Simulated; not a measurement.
Coulomb parameter of the 4f shell of the dysprosium ion Dy2+ in the model configuration [Xe] 4f8 5d2, as a second difference U = [E(n + 0.25) + E(n - 0.25) - 2 E(n)] / (0.25)^2 with all orbitals relaxed. "Bare": the charge of the atom changes with n. "Screened": the 5d shell takes up the change at fixed total charge, which measures U(4f,4f) + U(5d,5d) - 2 U(4f,5d). All-electron calculation, scalar-relativistic Kohn-Sham, LDA (Slater exchange, Perdew-Wang correlation), spin-unpolarised, spherical densities, finite nucleus; Fermi nuclear charge, rms radius 5.2218 fm. Program: a radial shooting solver on a logarithmic mesh with Libxc functionals. Estimate both.

Answer. U(bare) = 18.332 eV, U(screened by 5d) = 5.840 eV, against the Slater integral F0(4f,4f) = 32.731 eV with frozen orbitals.

Cost: 5 timed runs behind this took 0.13 to 0.16 s of wall time each (median 0.13 s), on one thread (processor not recorded).
